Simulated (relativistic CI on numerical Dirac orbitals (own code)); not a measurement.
**Electric-dipole lines of Rf⁷⁶⁺**

These numbers are calculated, not measured: Dirac-Coulomb-Breit CI, KLI orbitals optimised for each configuration, QED by a radiative potential, unscaled Slater integrals (own radial code, finite nucleus).

CI space (outside the closed core [Ne] 3s2): 3p6 3d10, 3p6 3d9 4s, 3p6 3d9 4p, 3p6 3d9 4d, 3p5 3d10 4s, 3p6 3d9 4f, 3p6 3d8 4s2, 3p5 3d10 4p, 3p6 3d8 4s 4p, 3p5 3d10 4d, 3p6 3d8 4s 4d, 3p6 3d9 5s, 3p6 3d8 4p2, 3p5 3d9 4s2, 3p5 3d10 4f, 3p6 3d9 5p. Levels of other configurations are missing.

| λ vac (Å) | Lower | Upper | A (s⁻¹) | gf | Branching (%) |
| --- | --- | --- | --- | --- | --- |
| 2.2022 | 3p6 3d10 1S_0 [1] | 3p5 3d10 4d 1P°_1 [70] | 6.16e+14 | 1.34e+00 | 98.7 |
| 2.3398 | 3p6 3d10 1S_0 [1] | 3p6 3d9 4f 1P°_1 [60] | 1.84e+15 | 4.54e+00 | 99.9 |
| 2.4756 | 3p6 3d10 1S_0 [1] | 3p6 3d9 4f 1P°_1 [48] | 1.47e+15 | 4.05e+00 | 100.0 |
| 2.7904 | 3p6 3d9 4s 3D_3 [2] | 3p5 3d9 4s2 3F°_4 [176] | 1.00e+14 | 1.05e+00 | 94.8 |
| 5.1402 | 3p6 3d9 4s 3D_2 [7] | 3p5 3d10 4s 3P°_1 [85] | 9.73e+13 | 1.16e+00 | 64.2 |
| 5.1443 | 3p6 3d9 4p 3F°_2 [8] | 3p5 3d10 4p 3D_1 [86] | 1.02e+14 | 1.22e+00 | 84.7 |
| 6.7613 | 3p6 3d9 4p 3F°_4 [10] | 3p6 3d9 5s 3D_3 [80] | 3.92e+13 | 1.88e+00 | 49.5 |
| 12.890 | 3p6 3d9 4p 3P°_2 [4] | 3p5 3d10 4p 3P_1 [21] | 1.47e+13 | 1.10e+00 | 98.0 |
| 12.941 | 3p6 3d9 4s 1D_2 [3] | 3p5 3d10 4s 1P°_1 [15] | 1.02e+13 | 7.67e-01 | 7.7 |
| 12.944 | 3p6 3d9 4p 3F°_3 [5] | 3p5 3d10 4p 3D_2 [20] | 8.99e+12 | 1.13e+00 | 76.0 |
| 12.980 | 3p6 3d9 4s 3D_3 [2] | 3p5 3d10 4s 3P°_2 [14] | 8.13e+12 | 1.03e+00 | 86.1 |
| 13.709 | 3p6 3d9 4p 3F°_2 [8] | 3p6 3d9 4d 3F_2 [34] | 7.05e+12 | 9.93e-01 | 49.7 |
| 13.756 | 3p6 3d9 4p 3P°_2 [4] | 3p6 3d9 4d 3F_3 [19] | 6.03e+12 | 1.20e+00 | 43.6 |
| 13.776 | 3p6 3d9 4p 3F°_3 [5] | 3p6 3d9 4d 3F_3 [19] | 7.72e+12 | 1.54e+00 | 55.9 |
| 13.867 | 3p6 3d9 4p 3P°_2 [4] | 3p6 3d9 4d 3D_2 [17] | 9.05e+12 | 1.30e+00 | 86.8 |
| 13.867 | 3p6 3d9 4p 3F°_2 [8] | 3p6 3d9 4d 3G_3 [32] | 1.35e+13 | 2.72e+00 | 99.5 |
| 13.882 | 3p6 3d9 4p 3F°_3 [5] | 3p6 3d9 4d 3G_4 [18] | 1.34e+13 | 3.48e+00 | 99.5 |
| 13.926 | 3p5 3d10 4p 3D_2 [20] | 3p5 3d10 4d 3F°_3 [66] | 1.31e+13 | 2.66e+00 | 62.0 |
| 14.856 | 3p6 3d9 4s 3D_3 [2] | 3p6 3d9 4p 3D°_3 [13] | 6.51e+12 | 1.51e+00 | 56.2 |
| 14.882 | 3p6 3d9 4s 3D_1 [6] | 3p6 3d9 4p 3D°_2 [25] | 5.77e+12 | 9.58e-01 | 49.4 |
| 14.914 | 3p6 3d9 4s 3D_2 [7] | 3p6 3d9 4p 3D°_2 [25] | 5.91e+12 | 9.85e-01 | 50.5 |
| 14.917 | 3p6 3d9 4s 1D_2 [3] | 3p6 3d9 4p 3D°_3 [13] | 5.07e+12 | 1.18e+00 | 43.8 |
| 14.967 | 3p6 3d9 4s 3D_1 [6] | 3p6 3d9 4p 3P°_1 [24] | 9.65e+12 | 9.72e-01 | 44.1 |
| 15.002 | 3p6 3d9 4s 3D_2 [7] | 3p6 3d9 4p 3F°_3 [23] | 1.13e+13 | 2.68e+00 | 100.0 |
| 15.009 | 3p6 3d9 4s 3D_3 [2] | 3p6 3d9 4p 3F°_4 [10] | 1.13e+13 | 3.43e+00 | 100.0 |
| 15.010 | 3p6 3d9 4s 1D_2 [3] | 3p6 3d9 4p 1P°_1 [12] | 9.28e+12 | 9.40e-01 | 9.5 |
| 15.036 | 3p5 3d10 4s 3P°_2 [14] | 3p5 3d10 4p 3D_3 [52] | 1.14e+13 | 2.70e+00 | 60.3 |
| 15.040 | 3p6 3d9 4s 1D_2 [3] | 3p6 3d9 4p 1D°_2 [11] | 8.38e+12 | 1.42e+00 | 83.4 |
| 33.196 | 3p6 3d9 4p 3D°_3 [13] | 3p6 3d9 4d 3F_4 [30] | 9.92e+11 | 1.48e+00 | 72.4 |
| 33.335 | 3p6 3d9 4p 3F°_4 [10] | 3p6 3d9 4d 3G_5 [27] | 1.30e+12 | 2.39e+00 | 99.4 |

Terms are leading LS components. Brackets give the number of a level in order of energy, since labels repeat. The list gives strong lines, with weight on those to low levels, without lines whose two gauges differ by over a factor of 2.5, among the lowest 200 of 465 levels, so that lines to higher ones, which can be the strongest, are missing. Levels whose partners in the same complex of configurations lie outside the list can be far off, and so can their lines. Rates are taken at the computed energies, electric ones in the length gauge.

At this charge energies of transitions that change n are usually good to better than 1 %, and those within a shell (Δn = 0) to a few per cent.

LS names give the leading component of a level, which can be under half, so a name can repeat, a term be missing and a line seem to break the LS rules.

The calculation behind this took 1.1 s (wall time) on one thread (processor not recorded).
